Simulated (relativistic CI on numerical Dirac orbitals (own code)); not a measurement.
# Db⁴⁺: q coefficients and field-shift factors

Computed by Dirac-Coulomb-Breit CI, separate exchange-only KLI orbitals for each configuration, valence Slater integrals scaled by 0.85, P86 correlation energy added to each configuration, derivatives by finite differences, QED left out (own radial code, finite nucleus).

CI space (outside the closed core [Xe] 4f14 5d10 6s2): 5f¹⁴6p⁶6d, 5f¹⁴6p⁶7s, 5f¹⁴6p⁶7p, 5f¹⁴6p⁶6f, 5f¹⁴6p⁶7d, 5f¹⁴6p⁵6d², 5f¹³6p⁶6d², 5f¹³6p⁶6d7s. Levels of other configurations are missing.

With x = (α/α₀)² − 1 an excitation energy changes as ω = ω₀ + qx; K = 2q/ω₀ is the relative enhancement. Terms are leading LS components, so labels can repeat. The field-shift factor is F = δν/δ⟨r²⟩ for the transition from the lowest level.

Lowest level 5f¹⁴6p⁶6d ²D3/2.

```tsv
Level	ω₀ (cm⁻¹)	q (cm⁻¹)	F (GHz/fm²)
5f¹⁴6p⁶6d ²D5/2	10953.4	6798	17.3
5f¹⁴6p⁶7s ²S1/2	18462.2	-97440	567
5f¹⁴6p⁶7p ²P°1/2	76172.1	-74070	140
5f¹⁴6p⁶7p ²P°3/2	108306.5	-19760	68.7
5f¹³6p⁶6d² ⁴F°7/2	179210.3	-114400	173
5f¹⁴6p⁶7d ²D3/2	179233.7	-14960	65.9
5f¹³6p⁶6d² ⁴D°5/2	179944.7	-113400	173
5f¹³6p⁶6d² ⁴P°3/2	180602.1	-112000	167
5f¹³6p⁶6d² ²I°11/2	182818.5	-113200	167
5f¹⁴6p⁶7d ²D5/2	183116.6	-11360	66.9
5f¹³6p⁶6d² ⁴H°9/2	183490.9	-115300	179
5f¹⁴6p⁶6f ²F°5/2	184599.0	-15860	80.3
5f¹⁴6p⁶6f ²F°7/2	185401.2	-13990	79.7
5f¹³6p⁶6d² ⁴F°9/2	189408.4	-105700	183
5f¹³6p⁶6d² ⁴P°1/2	190576.4	-104900	181
5f¹³6p⁶6d² ⁴D°7/2	191731.3	-106100	185
5f¹³6p⁶6d² ⁴P°5/2	191731.8	-106100	192
5f¹³6p⁶6d² ⁴I°13/2	192264.3	-105300	180
5f¹³6p⁶6d² ⁴S°3/2	192459.3	-105300	182
5f¹³6p⁶6d² ⁴H°11/2	193802.3	-106900	189
5f¹³6p⁶6d² ²G°7/2	194289.3	-106800	181
5f¹³6p⁶6d² ²H°9/2	196665.9	-109800	207
5f¹³6p⁶6d² ⁴I°15/2	196853.7	-104400	181
```

At this charge configurations can still be misplaced by up to about 7 % of their energy. Levels and lines within the n = 5 or 6 shells can be off by up to 10 % or somewhat more, and those that change n by about 2 %, since core polarisation is missing. Levels that differ in their count of f electrons can be misplaced by several ten thousand cm⁻¹, since the correlation energy of f electrons is missing or only estimated; rates across such gaps can be off by orders of magnitude.

Task: Which transition from the lowest level has the largest |K|?

Result: 5f¹⁴6p⁶7s ²S1/2 at 18462.2 cm⁻¹, K = -10.6.
